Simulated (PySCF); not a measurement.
C7H7 (doublet state).
Atom-mapped SMILES: `[CH:1]#[C:2][C@H:3]1[CH:4][CH2:5][CH:6]=[CH:7]1` (hydrogens: H8 on C1; H9 on C3; H10 on C4; H11, H12 on C5; H13 on C6; H14 on C7)

Computed, not measured: UKS B3LYP, pcH-1 on C H, non-relativistic, mean-field spin-orbit, GIAO in PySCF 2.14.0. Isolated species at its GFN2-xTB geometry, gas phase. The geometry wasn't refined by DFT: couplings that depend on bond lengths, twists or pyramidal angles can differ widely from those at the functional's own minimum. Stability of the SCF solution: not tested.

Q: What is the g tensor, term by term?

A: 
```
                    Δg (ppm)     1     2     3
relativistic mass correction  -143  -143  -143
            gauge correction     6    28    28
   orbital Zeeman/spin–orbit   -11   480   683
                       total  -148   365   569
```

So g = 2.00217, 2.00268, 2.00289 and g_iso = 2.00258; the tensor is rhombic: the two nearest values differ by 28 % of g3 − g1. 

Q: What are the electron Larmor frequencies g μB B/h along the three axes at 1200 mT?

A: 33.6275, 33.6361, 33.6395 GHz for g1, g2 and g3, a range of 12.0 MHz.

Q: Average each term over the three axes. Which is largest in size?

A: The orbital-Zeeman/spin–orbit term 384, the mass correction -143 and the gauge correction 21 ppm, for a total of 262 ppm. The orbital-Zeeman/spin–orbit term is the largest in size. The mass correction is the same along every axis, so the anisotropy comes from the other two: their spans along these axes are 23 (gauge) and 694 ppm (orbital Zeeman/spin–orbit).

Q: At 34.15 GHz, how far is the centre of the isotropic spectrum from where a free electron (g = 2.002319) resonates?

A: B = hν/(g μB) with μB/h = 13.99624 MHz/mT gives 1218.56 mT for the free electron and 1218.40 mT at g_iso, 0.16 mT lower.

Q: In a frozen sample, at which fields do the three g values resonate at 9.5, 34, 94 and 263 GHz (hyperfine left aside), and which band first spreads them over more than twice a line width of 0.3 mT?

A: 
```tsv
band	GHz	B(g3) mT	B(g2) mT	B(g1) mT	spread mT
X	9.5	338.89	338.92	339.01	0.12
Q	34.0	1212.86	1212.98	1213.29	0.43
W	94.0	3353.20	3353.54	3354.40	1.20
J	263.0	9381.83	9382.78	9385.19	3.36
```

The spread grows in proportion to the frequency. W band is the first where it exceeds 0.6 mT.

Largest spin populations (Mulliken): C4 (+1.03), C5 (-0.09) and C3 (-0.06). No atom but C4 exceeds +0.15. The positive populations add up to 1.20 and the negative ones to -0.20, together 2S = 1. The angles at C4 add up to 359.5°, so it is planar; its axial dipolar tensor and the negative coupling of its proton fit spin in a p orbital normal to that plane.

The HOMO–LUMO gaps are 5.54 eV among the α and 5.54 eV among the β orbitals.

Run time: the PySCF run behind this (14 atoms in its input) needed 40 s on one thread of Arm Neoverse V2, with a peak memory of 0.98 GiB. The host was shared, so the time is rough.
